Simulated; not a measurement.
Reactions of C2H6BN, SMILES `C=NBC`.

Gas-phase electronic energies from the program, PBE0-D4/def2-TZVP geometries. CBS: MP2 limit from def2 TZ/QZ plus the TZ coupled-cluster correction, frozen cores. This one scheme is used for every species. DFT in def2-TZVPP. Triplets are unrestricted, without spin–orbit coupling. Each species was taken in one conformer, which may not be the lowest.

```
                                                   reaction  CCSD/CBS(def2) (kJ/mol)  ωB97X-V (kJ/mol)  r2SCAN-D4 (kJ/mol)  ωB97M-V (kJ/mol)  CCSD(T)/CBS(def2) (kJ/mol)
`C=NBC` + `[SiH3]CO[SiH2]Cl` → `C=NBC[SiH3]` + `CO[SiH2]Cl`                      -24               -23                 -24               -23                         -24
        `C=NBC` + `OB([SiH3])CF` → `C=NB(C)[SiH3]` + `OBCF`                      -10                -8                 -12                -9                         -11
                          `C=NBC` + `OBS` → `COBS` + `BN=C`                       92                86                  92                90                          92
                              `C=NBC` + H–F → `C=NBF` + CH₄                     -120              -126                -124              -125                        -117
                `C=NBC` + `NC[SiH3]` → `CBNC[SiH3]` + `C=N`                      -41               -38                 -28               -37                         -41
                          `C=NBC` + `C#C` → `C#CBN=C` + CH₄                      -48               -48                 -54               -48                         -49
                          `C=NBC` + `NCS` → `CBSCN` + `C=N`                       -4                -4                  -2                -2                          -7
            `C=NBC` + `O[SiH](O)F` → `CBO[SiH](O)F` + `C=N`                      -32               -29                 -15               -27                         -29
                       `C=NBC` → `BN=C` + `[CH2]` (triplet)                      466               486                 456               480                         477
                                        `C=NBC` → `BC(C)=N`                      136               137                 147               142                         136
```

Largest T1 diagnostic: 0.016, for `BN=C`.

Wall times of runs on species here (2 to 15 atoms): PBE0-D4/def2-TZVPP single point (24 runs), 0.15 to 5.5 s each; B97M-V/def2-TZVPP single point (18 runs), 0.45 to 13 s each; PBE0-D4/def2-TZVP relaxation (24 runs), 0.76 s to 3.7 min each; PBE0-D4/def2-TZVP vibrational analysis (18 runs), 1.2 s to 3.9 min each. They ran on 2 to 4 threads of various AMD EPYC, Arm Neoverse and Intel Xeon processors (where recorded). Some hosts were shared with other jobs. The program was a development build.
